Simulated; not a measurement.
Ionisation of the rutherfordium ion Rf7+, [Rn] 5f11, to [Rn] 5f10 as the strength of local exchange is varied. Calculated with a radial shooting solver on a logarithmic mesh with Libxc functionals: Dirac Kohn-Sham, Slater X-alpha exchange (alpha = 2/3 is LDA exchange), no correlation, spin-unpolarised, spherical densities, finite nucleus; open shells fill j = l - 1/2 first; Fermi nuclear charge, rms radius 5.95 fm (estimated from 0.836 A^(1/3) + 0.57 fm).

alpha,E(Rf7+) (hartree),exchange (hartree),IE (eV),-e of the level emptied (eV),<r> of it (bohr)
0.563,-38582.5587,-481.8109,119.25,108.46 (5f7/2),0.8883
0.667,-38671.6639,-572.1320,123.68,112.76 (5f7/2),0.8783
0.768,-38758.3955,-660.2409,128.08,117.02 (5f7/2),0.8690
0.787,-38774.7330,-676.8592,128.91,117.83 (5f7/2),0.8673
0.846,-38825.5090,-728.5506,131.52,120.37 (5f7/2),0.8620
0.94,-38906.5430,-811.1794,135.74,124.47 (5f7/2),0.8538
0.968,-38930.7133,-835.8571,137.01,125.71 (5f7/2),0.8514
0.984,-38944.5315,-849.9720,137.74,126.42 (5f7/2),0.8500

NIST Atomic Spectra Database: 119 +/- 2.1 eV (theoretical). The central value is not met in this range of alpha. Spin polarisation and multiplet splitting are left out, so open shells lie too high by an amount that depends on their filling.

Beside tabulated values, note that spin-unpolarised runs miss the spin-polarisation part of the exchange energy of open shells.

Cost: 16 timed runs behind this needed 0.25 to 0.3 s of wall time each (median 0.26 s), on one thread (processor not recorded).
